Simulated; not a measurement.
Consider the substitution at a C–C bond: `CC[SiH](Cl)Cl` + `NC[TeH]` → `CNC[TeH]` + `C[SiH](Cl)Cl`.

Gas-phase electronic energies from the program, PBE0-D4/def2-TZVP geometries. CBS: MP2 limit from def2 TZ/QZ plus the TZ coupled-cluster correction, frozen cores. Functionals use def2-TZVPP. HSE06 is defined as in plane-wave codes. def2 core potentials past Kr. For Te outer-core shells are correlated without core-valence functions, which leaves a few kJ/mol of doubt a bond. One conformer a species, not always the lowest.

```tsv
level	ΔE (kJ/mol)	difference from CCSD(T)/CBS
r2SCAN-D4	14.3	-1.7
PBE0-D4	15.9	-0.1
r2SCANh-D4	14.7	-1.3
r2SCAN0-D4	15.2	-0.8
HSE06-D4	15.9	-0.1
ωB97X-V	14.4	-1.6
B2PLYP	13.6	-2.4
PBE	14.2	-1.8
r2SCANh	14.4	-1.6
HSE06	14.8	-1.2
BHLYP	12.8	-3.2
LC-ωPBE	15.1	-0.9
HF/def2-SVP	9.9	-6.1
CCSD(T)/def2-TZVPP	15.0	-1.0
MP2/def2-QZVPP	16.1	0.1
CCSD/CBS(def2)	16.0	0.0
CCSD(T)/CBS	16.0	0
```

Largest T1 diagnostic among the species: 0.010.

Leaving LDA and LC-ωPBE aside and taking each functional with its dispersion term where it has one, the values, not all of them listed here, spread over 2.5 kJ/mol, from CAM-B3LYP-D4 to PBE0-D4. In def2-TZVPP, CCSD(T) changes the Hartree–Fock value by +3.0 kJ/mol (the triples alone add +0.0 kJ/mol) and MP2 changes it by +3.7 kJ/mol.

CCSD(T)/CBS has its own doubt, a few kJ/mol and more with outer-core shells, so smaller differences from it don't rank the levels.

Wall-clock times of runs on species here (8 to 11 atoms): LC-wPBE/def2-TZVPP single point (3 runs), 2.5 to 8 s each; r2SCAN-D4/def2-TZVPP single point (4 runs), 4.9 to 16 s each; wB97X-V/def2-TZVPP single point (4 runs), 8 to 36 s each; PBE0-D4/def2-TZVP vibrational analysis (3 runs), 93 s to 2.3 min each. They ran on 2 to 4 threads of Arm Neoverse V1 (where recorded). Some hosts were shared with other jobs. The program was a development build.
